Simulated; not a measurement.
Input:

Input:
```yaml
crystal:
  periodic: [false, false, false]
  atoms:
    - {symbol: Rh, position_ang: [0.00000000, 0.00000000, 0.00000000]}
basis:
  gaussian:
    orbitals: def2-TZVPD
hamiltonian:
  xc: {name: HSE06}
magnetization: {spin_polarized: true, initial_magnetization: 3}
scf: {lower_state_search: full}
```

Q: Predict the final energy.

A: -110.47823 Eh (HSE06/def2-TZVPD). The basis has 40 functions.
